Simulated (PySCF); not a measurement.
The aim was a calculation of HKO, triplet, at the geometry of the source list (a higher spin typed on purpose: for a closed-shell molecule this is an excited state) with PySCF with B3LYP/def2-SVP.

PySCF was given this input:
```python
from pyscf import gto, scf, dft

mol = gto.Mole()
mol.atom = '''
K 
O  1 2.166897
H  2 0.956656 1 139.543231
'''
mol.basis = 'def2-svp'
mol.charge = 0
mol.spin = 2
mol.verbose = 4
mol.build()

mf = dft.UKS(mol)
mf0 = mf
mf = mf0.density_fit(auxbasis='def2-universal-jkfit')
mf0.xc = 'b3lyp'
mf.kernel()
```

It wrote (shortened):

```
PySCF version 2.14.0

[INPUT] verbose = 4
[INPUT] num. atoms = 3
[INPUT] num. electrons = 28
[INPUT] charge = 0
[INPUT] spin (= nelec alpha-beta = 2S) = 2
[INPUT] symmetry False subgroup None
[INPUT] Mole.unit = angstrom
[INPUT] Symbol           X                Y                Z      unit          X                Y                Z       unit  Magmom
[INPUT]  1 K      0.000000000000   0.000000000000   0.000000000000 AA    0.000000000000   0.000000000000   0.000000000000 Bohr   0.0
[INPUT]  2 O      2.166897000000   0.000000000000   0.000000000000 AA    4.094841870142   0.000000000000   0.000000000000 Bohr   0.0
[INPUT]  3 H      2.894812506404   0.000000000000   0.620749319671 AA    5.470402819069   0.000000000000   1.173046206189 Bohr   0.0

nuclear repulsion = 44.9411297314903
number of shells = 19
number of NR pGTOs = 82
number of NR cGTOs = 43
basis = def2-svp
ecp = {}

******** <class 'pyscf.df.df_jk.DFUKS'> ********
method = DFUKS
initial guess = minao
damping factor = 0
level_shift factor = 0
DIIS = <class 'pyscf.scf.diis.CDIIS'>
diis_start_cycle = 1
diis_space = 8
diis_damp = 0
SCF conv_tol = 1e-09
SCF conv_tol_grad = None
SCF max_cycles = 50
direct_scf = False
number electrons alpha = 15  beta = 13
XC library pyscf.dft.libxc version 7.1.2
    S. Lehtola, C. Steigemann, M. J. T. Oliveira, and M. A. L. Marques,  SoftwareX 7, 1–5 (2018)
XC functionals = LDA,VWN
    P. A. M. Dirac,  Math. Proc. Cambridge Philos. Soc. 26, 376 (1930)
    F. Bloch,  Z. Phys. 57, 545 (1929)
    S. H. Vosko, L. Wilk, and M. Nusair,  Can. J. Phys. 58, 1200 (1980)
radial grids:
    Treutler-Ahlrichs [JCP 102, 346 (1995); DOI:10.1063/1.469408] (M4) radial grids

becke partition: Becke, JCP 88, 2547 (1988); DOI:10.1063/1.454033
pruning grids: <function nwchem_prune>
grids dens level: 3
symmetrized grids: False
atomic radii adjust function: <function treutler_atomic_radii_adjust>
small_rho_cutoff = 0
Set gradient conv threshold to 3.16228e-05
tot grids = 43936
init E= -673.215629924247

cycle= 1 E= -673.165888387098  delta_E= 0.0497  |g|= 0.269  |ddm|= 1.27

cycle= 2 E= -673.12227929275  delta_E= 0.0436  |g|= 0.423  |ddm|= 1.13

cycle= 3 E= -673.196129554599  delta_E= -0.0739  |g|= 0.0407  |ddm|= 0.996

cycle= 4 E= -673.196879555567  delta_E= -0.00075  |g|= 0.0119  |ddm|= 0.119

cycle= 5 E= -673.196923607992  delta_E= -4.41e-05  |g|= 0.00876  |ddm|= 0.0613

cycle= 6 E= -673.196974269123  delta_E= -5.07e-05  |g|= 0.00066  |ddm|= 0.0256

cycle= 7 E= -673.196974532655  delta_E= -2.64e-07  |g|= 0.00024  |ddm|= 0.00206

cycle= 8 E= -673.196974570184  delta_E= -3.75e-08  |g|= 4.61e-05  |ddm|= 0.000608

cycle= 9 E= -673.196974571124  delta_E= -9.41e-10  |g|= 7.22e-06  |ddm|= 5.25e-05

Extra cycle  E= -673.196974571149  delta_E= -2.5e-11  |g|= 4.19e-06  |ddm|= 1.61e-05
converged SCF energy = -673.196974571149  <S^2> = 2.0014269  2S+1 = 3.0009511
```

Task: Find the mistake and give the fix.

Result: xc was set on the first object after density_fit() had made a second one. The run ends without an error, but with the wrong result: -673.19697 Eh against -675.50280 Eh for the correct input (2.31 Eh). Signs: functional in use LDA,VWN in place of b3lyp. Mend: set xc ahead of density_fit(), or drop the density fitting and set xc on the one object, as below (the input that gave -675.50280 Eh).
```diff
 mf = dft.UKS(mol)
-mf0 = mf
-mf = mf0.density_fit(auxbasis='def2-universal-jkfit')
-mf0.xc = 'b3lyp'
+mf.xc = 'b3lyp'
 mf.kernel()
```
